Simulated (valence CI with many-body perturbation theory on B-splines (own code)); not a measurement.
Energy levels of Fr LXXXI

Computed by configuration interaction combined with many-body perturbation theory (CI+MBPT): five valence electrons over a frozen Dirac-Fock core [He], radial functions for each j: 11 s, 11 p, 10 d, 8 f, 5 g, 2 h, with the one-electron correlation potential Σ1 (screened to all orders), the two-electron term Σ2, the three-electron term Σ3, Breit, model QED; selected single and double excitations, second order for the rest, scaled by the run's own slope (own B-spline code, finite nucleus).

No measured spectrum was set against this ion. As an estimate, large intervals hold to a few tenths of a per cent, small ones and those within an open d or f shell to about a per cent. Among the levels kept, up to 7900 cm⁻¹ of a level comes from second order outside the variational space, and about a tenth of that is noise between levels of different J, which matters for small intervals.

Levels 181 to 210 of 210, with energies above the lowest level, (2s^2 2p1/2^2 2p3/2) J=3/2. "Leading %" is the weight of the configuration and term that name the level; weights of strongly mixed levels are sums over their largest components and can fall short. In the jj column 3d3/2^4 stands for four electrons in 3d with j = 3/2. Lifetimes count E1, E2, E3, M1 and M2 decay at the calculated energies, and are blank where another channel may lead or the interval is too uncertain; long ones can be off by a factor of two.

| No. | Configuration | Term | J | E (eV) | Leading % | Second component | Leading jj | Lifetime |
| --- | --- | --- | --- | --- | --- | --- | --- | --- |
| 181 | 2s 2p3 3d | 4D° | 7/2 | 19917 | 46 | 27 % 2s 2p3 3d 6D° | 2s 2p1/2 2p3/2^2 3d5/2 (99 %) | 8.97 fs |
| 182 | 2s2 2p2 5d | 2D | 5/2 | 19946 | 37 | 18 % 2s2 2p2 5d 4D | 2s^2 2p1/2^2 5d5/2 (100 %) | 1.51 fs |
| 183 | 2s 2p3 3d | 4D° | 1/2 | 19955 | 49 | 24 % 2s 2p3 3d 2P° | 2s 2p1/2 2p3/2^2 3d5/2 (93 %) | 420 as |
| 184 | 2s 2p3 3d | 4G° | 11/2 | 19956 | 100 |  | 2s 2p1/2 2p3/2^2 3d5/2 (100 %) | 74.6 fs |
| 185 | 2s2 2p2 5f | 2F° | 5/2 | 19957 | 42 | 29 % 2s2 2p2 5f 4G° | 2s^2 2p1/2^2 5f5/2 (100 %) | 3.01 fs |
| 186 | 2s 2p3 3d | 4F° | 9/2 | 19961 | 70 | 28 % 2s 2p3 3d 2G° | 2s 2p1/2 2p3/2^2 3d5/2 (100 %) | 38.5 fs |
| 187 | 2s 2p3 3d | 4D° | 5/2 | 19963 | 45 | 17 % 2s 2p3 3d 2F° | 2s 2p1/2 2p3/2^2 3d5/2 (97 %) | 308 as |
| 188 | 2s 2p3 3d | 4D° | 3/2 | 19969 | 45 | 21 % 2s 2p3 3d 2D° | 2s 2p1/2 2p3/2^2 3d5/2 (98 %) | 278 as |
| 189 | 2s2 2p2 5f | 2F° | 7/2 | 19979 | 38 | 17 % 2s2 2p2 5f 2G° | 2s^2 2p1/2^2 5f7/2 (100 %) | 3.08 fs |
| 190 | 2s2 2p2 5g | 2G | 7/2 | 19980 | 42 | 28 % 2s2 2p2 5g 4H | 2s^2 2p1/2^2 5g7/2 (100 %) | 5.28 fs |
| 191 | 2s2 2p2 5g | 2G | 9/2 | 19993 | 38 | 18 % 2s2 2p2 5g 4F | 2s^2 2p1/2^2 5g9/2 (100 %) | 5.38 fs |
| 192 | 2s 2p3 3d | 2S° | 1/2 | 19998 | 50 | 32 % 2s 2p3 3d 2P° | 2s 2p1/2 2p3/2^2 3d5/2 (95 %) | 441 as |
| 193 | 2s 2p3 3d | 2F° | 7/2 | 20000 | 50 | 31 % 2s 2p3 3d 4D° | 2s 2p1/2 2p3/2^2 3d5/2 (98 %) | 407 as |
| 194 | 2s 2p3 3d | 2P° | 3/2 | 20007 | 55 | 20 % 2s 2p3 3d 4S° | 2s 2p1/2 2p3/2^2 3d5/2 (98 %) | 314 as |
| 195 | 2s 2p3 3d | 2D° | 5/2 | 20015 | 52 | 21 % 2s 2p3 3d 4P° | 2s 2p1/2 2p3/2^2 3d5/2 (98 %) | 260 as |
| 196 | 2s 2p3 3d | 4P° | 5/2 | 20065 | 31 | 30 % 2s 2p3 3d 4D° | 2s 2p1/2 2p3/2^2 3d5/2 (100 %) | 668 as |
| 197 | 2s 2p3 3d | 4D° | 7/2 | 20080 | 52 | 13 % 2s 2p3 3d 2G° | 2s 2p1/2 2p3/2^2 3d5/2 (98 %) | 6.01 fs |
| 198 | 2s 2p3 3d | 4D° | 5/2 | 20088 | 37 | 33 % 2s 2p3 3d 2D° | 2s 2p1/2 2p3/2^2 3d5/2 (99 %) | 736 as |
| 199 | 2s 2p3 3d | 2G° | 9/2 | 20089 | 81 | 13 % 2s 2p3 3d 4G° | 2s 2p1/2 2p3/2^2 3d5/2 (100 %) | 8.39 fs |
| 200 | 2s 2p3 3d | 2F° | 7/2 | 20095 | 57 | 17 % 2s 2p3 3d 4D° | 2s 2p1/2 2p3/2^2 3d5/2 (100 %) | 2.15 fs |
| 201 | 2s 2p3 3d | 2F° | 7/2 | 20102 | 47 | 28 % 2s 2p3 3d 4F° | 2s 2p1/2 2p3/2^2 3d5/2 (100 %) | 344 as |
| 202 | 2s 2p3 3d | 2D° | 3/2 | 20109 | 49 | 19 % 2s 2p3 3d 2P° | 2s 2p1/2 2p3/2^2 3d5/2 (99 %) | 314 as |
| 203 | 2s 2p3 3d | 2F° | 5/2 | 20111 | 39 | 25 % 2s 2p3 3d 2D° | 2s 2p1/2 2p3/2^2 3d5/2 (100 %) | 1.05 fs |
| 204 | 2s 2p3 3d | 2P° | 3/2 | 20114 | 36 | 24 % 2s 2p3 3d 2D° | 2s 2p1/2 2p3/2^2 3d5/2 (98 %) | 1.62 fs |
| 205 | 2s 2p3 3d | 2S° | 1/2 | 20114 | 47 | 36 % 2s 2p3 3d 2P° | 2s 2p1/2 2p3/2^2 3d5/2 (99 %) | 287 as |
| 206 | 2s 2p3 3d | 2P° | 3/2 | 20127 | 36 | 28 % 2s 2p3 3d 2D° | 2s 2p1/2 2p3/2^2 3d5/2 (99 %) | 186 as |
| 207 | 2s 2p3 3d | 2D° | 5/2 | 20129 | 44 | 27 % 2s 2p3 3d 2F° | 2s 2p1/2 2p3/2^2 3d5/2 (99 %) | 195 as |
| 208 | 2p4 3p | 4D° | 7/2 | 20183 | 65 | 31 % 2p4 3p 2F° | 2p1/2^2 2p3/2^2 3p3/2 (97 %) | 1.33 fs |
| 209 | 2p4 3p | 2D° | 5/2 | 20183 | 50 | 38 % 2p4 3p 4P° | 2p1/2^2 2p3/2^2 3p3/2 (97 %) | 1.26 fs |
| 210 | 2p4 3p | 2P° | 1/2 | 20184 | 50 | 36 % 2p4 3p 2S° | 2p1/2^2 2p3/2^2 3p3/2 (98 %) | 1.19 fs |

Time and hardware: the calculation behind this took 2.3 min on one thread of Arm Neoverse V1. The host was shared with other jobs.
